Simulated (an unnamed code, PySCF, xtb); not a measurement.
Breaking the O5–H6 bond in H5InO (SMILES O.[InH3]) (multiplicity 1 held, fragments rigid). Energies count from the point at 0.965 Å.
Geometry at that point (charge 0, multiplicity 1):
```
atom    x (Å)    y (Å)    z (Å)
----  -------  -------  -------
In    -0.3610   0.1731  -0.0544
H     -0.8208   0.5118   1.5789
H      0.3686   1.4174  -1.0291
H     -0.9457  -1.2646  -0.8430
O      1.8359  -0.8736   0.3755
H      2.5385  -0.3857  -0.0707
H      1.8590  -1.7723   0.0255
```

```tsv
level	energy at R = 3.087 Å (kcal/mol)	cost
GFN2-xTB	122.08	-
R-HF/3-21G	224.17	-
U-HF/LANL2DZ	86.26	-
R-HF/def2-TZVPP	219.90	-
U-HF/def2-TZVPP	91.37	-
R-PBE/def2-TZVPP	142.86	×1
R-r2SCAN/def2-TZVPP	155.05	×2
U-B3LYP/LANL2DZ	116.48	-
R-B3LYP/def2-TZVPP	160.10	×0.7
R-wB97X-V/def2-TZVPP	188.04	×2
U-wB97X-V/def2-TZVPP	125.51	-
R-MP2/def2-TZVPP	147.57	-
U-MP2/def2-TZVPP	130.55	-
R-SCS-MP2/def2-TZVPP	139.17	-
U-SCS-MP2/def2-TZVPP	129.15	-
U-CCSD/def2-TZVPP	124.82	-
U-CCSD(T)/def2-TZVPP	126.29	-
CASSCF(4,3)/def2-TZVPP	107.48	-
FIC-NEVPT4(SD) on CASSCF(4,3)/def2-TZVPP	125.98	-
FIC-MRCISD+Q on CASSCF(4,3)/def2-TZVPP	125.10	-
```

The rows run from 86.26 (U-HF/LANL2DZ) to 224.17 kcal/mol (R-HF/3-21G). In def2-TZVPP the value moves U-HF 91.37, U-MP2 130.55, U-CCSD 124.82, U-CCSD(T) 126.29, a shift of 34.92 from U-HF to U-CCSD(T).

R- and RO- levels are restricted; in cc, def2 and unpolarised 6-31G sets they are followed outwards from rest. Unrestricted levels (U-) break spin symmetry where that is lower. Active spaces are followed from a long bond inwards. Curves can end on different states.

Cores are frozen in the correlated methods. Filled d and f shells under p-block atoms count as core. Rows in 3-21G, LANL2DZ carry no dispersion term and start afresh at each structure; the Pople sets are all-electron and without relativity. LANL2DZ brings its own core potentials from Na on.

Doubts at one or more of the structures used: a restricted determinant that unrestricted orbitals would lower (R-HF/3-21G, R-HF/def2-TZVPP, R-PBE/def2-TZVPP, R-r2SCAN/def2-TZVPP, R-B3LYP/def2-TZVPP, R-wB97X-V/def2-TZVPP, R-MP2/def2-TZVPP, R-SCS-MP2/def2-TZVPP); a spin-contaminated determinant (U-HF/LANL2DZ, U-HF/def2-TZVPP, U-B3LYP/LANL2DZ, U-wB97X-V/def2-TZVPP, U-MP2/def2-TZVPP, U-SCS-MP2/def2-TZVPP, U-CCSD/def2-TZVPP, U-CCSD(T)/def2-TZVPP); active orbitals that take no part (CASSCF(4,3)/def2-TZVPP, FIC-NEVPT4(SD) on CASSCF(4,3)/def2-TZVPP, FIC-MRCISD+Q on CASSCF(4,3)/def2-TZVPP).

The values were computed with the unnamed code with Gaussian orbitals; PySCF for 3-21G rows, LANL2DZ rows; xtb for the GFN methods.  In def2 rows elements past Kr take small-core potentials, without spin–orbit coupling. The GFN methods have no spin term and hold the electronic entropy of 300 K.

Costs are rough ratios of core time to R-PBE/def2-TZVPP (about 9 s over the structures, on one shared machine); a dash marks a level with no comparable run of its own.
